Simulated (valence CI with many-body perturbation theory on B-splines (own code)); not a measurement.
Results of a calculation; reference values are marked as such.
# Es⁹³⁺: magnetic and hyperfine properties of the levels

Level of theory: relativistic CI+MBPT: four valence electrons over a frozen Dirac-Fock core [He], a basis of 11 s, 11 p, 10 d, 8 f, 5 g, 2 h functions for each j, with the one-electron correlation potential Σ1, the two-electron term Σ2, the three-electron term Σ3, Breit, model QED; selected CI, second order for the rest, scaled by the run's own slope (own B-spline code, finite nucleus).

No measured spectrum was set against this ion. As an estimate, large intervals hold to a few tenths of a per cent, small ones and those within an open d or f shell to about a per cent. Among the levels kept, up to 990 cm⁻¹ of a level comes from second order outside the variational space, and about a tenth of that is noise between levels of different J, which matters for small intervals.

A/g_I is the dipole constant over the nuclear g factor μ/I (μ in nuclear magnetons, uniformly magnetised nucleus), B/Q the quadrupole constant per barn. Both hold the static response of the core; the bare values leave it out. Large factors of s and p1/2 electrons are usually good to 5 to 10 %; those of open d and f shells near neutrality can be off by tens of per cent, and small factors of p3/2, d and f electrons come from cancelling terms and can be off by a factor of two or in sign, in half-filled shells by more. B is blank for J = 1/2, where it vanishes, and for nearly pure S terms. Energies count from the lowest level. Levels with J = 0 are left out.

Levels are named by their leading jj configuration (3d3/2^4 stands for four electrons in 3d with j = 3/2), which in mixed levels can hold well under half, so a name can repeat and another be missing. Letters in brackets count levels of one name in rising energy.

| Level | E (eV) | g | A/g_I (MHz) | A/g_I bare | B/Q (MHz/b) | B/Q bare |
| --- | --- | --- | --- | --- | --- | --- |
| (2s^2 2p1/2 2p3/2) J=1 | 5772 | 1.443 | -7140000 | -7070000 | 2340000 | 2340000 |
| (2s^2 2p1/2 2p3/2) J=2 | 5787 | 1.093 | 1.16e+07 | 1.16e+07 | 4560000 | 4570000 |
| (2s 2p1/2^2 2p3/2) J=2 | 6273 | 1.436 | 2.89e+07 | 2.87e+07 | 4590000 | 4600000 |
| (2s 2p1/2^2 2p3/2) J=1 | 6407 | 1.100 | -2.46e+07 | -2.42e+07 | 2470000 | 2480000 |
| (2s^2 2p3/2^2) J=2 | 11627 | 1.264 | 2230000 | 2270000 | 111000 | 111000 |
| (2s 2p1/2 2p3/2^2) J=2 [a] | 12013 | 1.519 | 1.92e+07 | 1.91e+07 | 341000 | 341000 |
| (2s 2p1/2 2p3/2^2) J=3 | 12058 | 1.256 | 2.63e+07 | 2.62e+07 | -7120 | -7180 |
| (2s 2p1/2 2p3/2^2) J=1 [a] | 12207 | 1.281 | -3.20e+07 | -3.17e+07 | -922000 | -923000 |
| (2s 2p1/2 2p3/2^2) J=2 [b] | 12209 | 1.009 | -2800000 | -2630000 | -243000 | -243000 |
| (2s 2p1/2 2p3/2^2) J=1 [b] | 12217 | 1.237 | 7.26e+07 | 7.20e+07 | 638000 | 639000 |
| (2p1/2^2 2p3/2^2) J=2 | 12738 | 1.269 | 2100000 | 2200000 | 108000 | 108000 |
| (2s 2p3/2^3) J=2 | 17962 | 1.416 | 2.92e+07 | 2.89e+07 | -4730000 | -4740000 |
| (2s 2p3/2^3) J=1 | 18096 | 1.114 | -2.48e+07 | -2.44e+07 | -2200000 | -2200000 |
| (2p1/2 2p3/2^3) J=1 | 18555 | 1.443 | -7330000 | -7170000 | -2330000 | -2340000 |
| (2p1/2 2p3/2^3) J=2 | 18570 | 1.089 | 1.16e+07 | 1.16e+07 | -4780000 | -4790000 |
| (2s^2 2p1/2 3s) J=1 | 21478 | 1.263 | 3.59e+07 | 3.57e+07 | -22800 | -22900 |
| (2s^2 2p1/2 3p1/2) J=1 | 21615 | 0.595 | 2.61e+07 | 2.60e+07 | -5110 | -5110 |
| (2s 2p1/2^2 3s) J=1 | 21947 | 1.945 | 7.06e+07 | 7.00e+07 | 4750 | 4760 |
| (2s 2p1/2^2 3p1/2) J=1 | 22101 | 1.277 | 6.09e+07 | 6.03e+07 | -8520 | -8520 |
| (2s^2 2p1/2 3p3/2) J=2 | 23357 | 1.120 | 1.05e+07 | 1.05e+07 | 1500000 | 1500000 |
| (2s^2 2p1/2 3p3/2) J=1 | 23359 | 1.489 | -9080000 | -9030000 | 758000 | 758000 |
| (2s^2 2p1/2 3d3/2) J=2 | 23450 | 0.718 | 1.03e+07 | 1.03e+07 | 294000 | 295000 |
| (2s^2 2p1/2 3d3/2) J=1 | 23479 | 0.821 | -9470000 | -9450000 | 142000 | 143000 |
| (2s 2p1/2^2 3p3/2) J=2 | 23824 | 1.429 | 2.21e+07 | 2.19e+07 | 1300000 | 1300000 |
| (2s 2p1/2^2 3p3/2) J=1 | 23842 | 1.147 | -2.65e+07 | -2.63e+07 | 763000 | 764000 |
| (2s^2 2p1/2 3d5/2) J=3 | 23860 | 1.072 | 6760000 | 6750000 | 278000 | 279000 |
| (2s^2 2p1/2 3d5/2) J=2 | 23865 | 1.307 | -703000 | -731000 | 434000 | 435000 |
| (2s 2p1/2^2 3d3/2) J=1 | 23926 | 0.479 | -2.69e+07 | -2.67e+07 | 139000 | 140000 |
| (2s 2p1/2^2 3d3/2) J=2 | 23930 | 1.065 | 2.77e+07 | 2.74e+07 | 273000 | 275000 |
| (2s 2p1/2^2 3d5/2) J=3 | 24322 | 1.299 | 1.84e+07 | 1.82e+07 | 272000 | 273000 |
| (2s 2p1/2^2 3d5/2) J=2 | 24345 | 1.042 | -1.81e+07 | -1.79e+07 | 220000 | 221000 |

Time and hardware: the run behind this needed 1.7 min (wall time) on one thread of Arm Neoverse V1. The host was shared with other jobs.
